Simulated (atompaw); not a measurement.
**Building the PAW (atompaw) potential for Ga (Z = 31) (PBEsol, scalar-relativistic).**

Input for atompaw 4.2.0.5:

```
Ga 31
GGA-PBESOL scalarrelativistic loggrid 1500 logderivrange -3 5 201
4 4 3 0 0 0
4 0 1.5
4 1 1.5
0 0 0
c
c
c
v
c
c
v
c
1
2.85 2.55 2.85 2.10
y
1.8
n
y
2.65
n
custom rrkj gramschmidtortho gaussian
2 1 ultrasoft
2.85
2.85
2.85
2.85
PWSCFOUT
UPFDX 0.0125d0 UPFXMIN -7.d0 UPFZMESH 31.d0
END
```

Command:

```bash
atompaw < Ga.input > Ga.log
```

The program printed (summary file):

```
Completed calculations for Ga (AE)

 Exchange-correlation type: GGA, Perdew-Burke-Ernzerhof modified (PBEsol)

 Radial integration grid is logarithmic
 r0 =   2.7104631E-04 h =   8.4024356E-03   n =      1500 rmax =   8.0000000E+01

 Scalar relativistic calculation

 AEatom converged in  45 iterations
   nz     =  31.00
   delta  =       1.946959275049E-16

 All Electron Orbital energies:
  n  l      occupancy      energy
  1  0      2.0000000E+00 -7.5131310E+02
  2  0      2.0000000E+00 -9.2767664E+01
  3  0      2.0000000E+00 -1.0934796E+01
  4  0      1.5000000E+00 -7.0076107E-01
  2  1      6.0000000E+00 -8.0788914E+01
  3  1      6.0000000E+00 -7.3263077E+00
  4  1      1.5000000E+00 -2.1904843E-01
  3  2      1.0000000E+01 -1.4796990E+00

 Total energy
   Total                    :    -3884.68024791997050

 ---
 Completed calculations for Ga (SC)

 Exchange-correlation type: GGA, Perdew-Burke-Ernzerhof modified (PBEsol)

 Radial integration grid is logarithmic
 r0 =   2.7104631E-04 h =   8.4024356E-03   n =      1500 rmax =   8.0000000E+01

 Scalar relativistic calculation

 SCatom converged in   1 iterations
   nz     =  31.00
   delta  =       7.375732274326E-18

 Valence Electron Orbital energies:
  n  l      occupancy      energy
   4  0      1.5000000E+00 -7.0076106E-01
   4  1      1.5000000E+00 -2.1904843E-01

 Total energy
   Total                    :    -3884.68024791984817
   Valence                  :     -150.04193410070314

 PAW parameters:
       lmax =            1
         rc =    2.8707437170264432
        irc =         1104
   rc_shape =    2.5521221964377303
    rc_vloc =    2.8707437170264432
    rc_core =    2.1035924779052819
   Vloc: Non norm-conserving form with l= 2;e=   1.0000E+00
   Projector type: RRKJ pseudization + Gram-Schmidt ortho.
   Gaussian compensation charge shape with gausstol =   1.0000E-04

 Number of basis functions     4
 No.   n  nodes  l      Energy         Cp coeff         Occ
  1    4    3    0   -0.7007611E+00  0.1000000E+01  0.1500000E+01
  2  999    4    0    0.1800000E+01  0.3604565E+00  0.0000000E+00
  3    4    2    1   -0.2190484E+00  0.1000000E+01  0.1500000E+01
  4  999    3    1    0.2650000E+01 -0.5656100E+00  0.0000000E+00

 Eigenvalues of overlap operator (in the basis of projectors):
    1        2.84662232E-01
    2        3.13319698E-01
    3        7.59903255E-01
    4        2.90502482E+00

 Orbital leakage outside PAW augmentation regions
   orb  is_core?  %out_of_sphere
   1 0    T          -0.00
   2 0    T           0.00
   3 0    T           0.00
   4 0    F          23.39
   2 1    T           0.00
   3 1    T           0.00
   4 1    F          54.61
   3 2    T           0.27

 Summary of PAW energies
   Total valence energy     :   -150.04193972432543
   Smooth energy            :      7.65530538183615
   One center               :   -157.69724510616157
   Smooth kinetic           :      1.87138358225291
   Vloc energy              :      2.48602477354596
   Smooth exch-corr         :     -2.99582413420972
   One-center xc            :   -144.86639306626790
```

The run took about 9.4 s on one core of a shared server CPU.
